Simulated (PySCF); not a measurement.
A made-up structure of CH$_{3}$B$_{2}$Cl, closed shell:

```
7
angstrom
Cl -1.9103 -0.7639 -1.1612
C -0.5457 -0.1543 -0.2906
B -0.1256 0.9356 0.5586
B 0.9659 -0.1366 0.2509
H 0.2235 -0.9860 -0.5577
H -3.0653 -1.2115 -0.6769
H 1.9366 -0.8144 0.1544
```

It is relaxed with PBE-D4/def2-SVP and then PBE0-D4/def2-TZVP (PySCF 2.14 with density fitting (its default auxiliary sets; JK sets also for MP2 and CCSD(T))). Atoms count as bonded within 1.22 times the sum of their covalent radii (H–H: 0.88 Å). The end point is not checked to be a true minimum.

Question: Does its bonding change? (Judge from chemistry; the calculation decides.)

Answer: Computed: Yes. Formed: none; broken: Cl1–C2, B4–H5.

Where it ends: The first stage lowers the energy by 4.51 eV in 35 steps. It ends as a complex of CH₂B₂ ([B]1[BH][CH]1) + HCl:
```
atom    x (Å)    y (Å)    z (Å)
 Cl1  -2.1103  -2.5140  -1.3006
  C2  -0.1220   0.4657  -0.5967
  B3  -0.8973   0.6606   0.5046
  B4   0.3964  -0.0613   0.8347
  H5   0.3754   0.4056  -1.5513
  H6  -1.5449  -1.4689  -0.8025
  H7   1.3640  -0.6166   1.2192
```

Labels in which every atom is bracketed show which atoms are joined, not bond orders.

For scale, one of the runs: PBE0-D4/def2-TZVP relaxation, 148 basis functions, launched by `OMP_NUM_THREADS=2 python run.py`. The run took 9.5 min on 2 CPU threads of an Arm Neoverse V1 (shared host), with 1.4 GiB of host memory at its peak.
